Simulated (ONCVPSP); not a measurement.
# Before and after: ONCV potential for Pa

| Quantity | Value |
| --- | --- |
| Element | protactinium |
| Generator | ONCVPSP 4.0.1 |
| Type | optimised norm-conserving Vanderbilt (ONCV) |
| Functional | PBE |
| Relativity | scalar-relativistic |
| Frozen core | [Xe] 4f14 5d10 |
| Valence charge | 13 |
| Reference configuration | 5f2 6s2 6p6 6d1 7s1.5 (charge +0.5) |
| Partial waves | 6s+7s: rc 2.30 bohr, ncon 4, nbas 7, qcut 6.3 1/bohr, 2 projectors; 6p: rc 3.10 bohr, ncon 4, nbas 8, qcut 3.9 1/bohr, 1 projector; 6d: rc 2.75 bohr, ncon 3, nbas 8, qcut 3.8 1/bohr, 2 projectors, debl 0.5 Ha; 5f: rc 2.05 bohr, ncon 3, nbas 7, qcut 8.5 1/bohr, 2 projectors, debl 1.4 Ha |
| Local potential | polynomial inside 1.95 bohr (lpopt 5, dvloc0 4 Ha) |
| Core correction | Teter function, fcfact 5.25, rcfact 1.3 |

Change: f: rc 2.98.

Cutoffs: the cutoffs (Ha) at which the residual kinetic energy of the hardest occupied pseudo-wave falls to 1 and 0.1 mHa per electron; they do not see the model core or the augmentation charge, which bear on the density cutoff. Errors are all-electron minus pseudo energies relative to the spin-unpolarised reference configuration.

Predict the effect on cutoff, ghosts and configuration errors.

The potential gets softer (27 Ha and 31 Ha → 18 Ha and 20 Ha); the errors of the 3 common tests hardly move; neither file shows a bound ghost. A larger radius leaves more room for a smooth pseudo-wave, so fewer plane waves are needed.

```tsv
quantity	base	changed
cutoff, loose	27 Ha	18 Ha
cutoff, tight	31 Ha	20 Ha
loose cutoff by channel	s 12 Ha, p 4.7 Ha, d 4.5 Ha, f 27 Ha	s 12 Ha, p 4.7 Ha, d 4.5 Ha, f 18 Ha
bound ghosts	none	none
GHOST(+) flags under 300 eV	none	none
tests with a reliable result	3 of 4	3 of 4
error for 5f2 6s2 6p6 6d1 7s2, meV [ΔE -2.67 eV]	+1.6	+1.5
error for 5f2 6s2 6p6 6d1 7s1, meV [ΔE 3.91 eV]	-2.0	-2.1
error for 5f2 6s2 6p6 6d1 7s0, meV [ΔE 15.74 eV]	-6.7	-7.2
s: phases at 2.33 bohr within 0.05 rad from the reference energy up to (Ha; the scan ends near 5)	to the end of the scan	to the end of the scan
p: phases at 3.14 bohr within 0.05 rad from the reference energy up to (Ha; the scan ends near 5)	-0.2	-0.2
d: phases at 2.79 bohr within 0.05 rad from the reference energy up to (Ha; the scan ends near 5)	1.8	1.8
rms error of d²Exc/dni dnj with the model core, mHa	1.61	2.06
```

Cost: of two timed runs behind this, the shorter took 6.4 s of wall time and the longer 6.5 s, on one thread (processor not recorded).
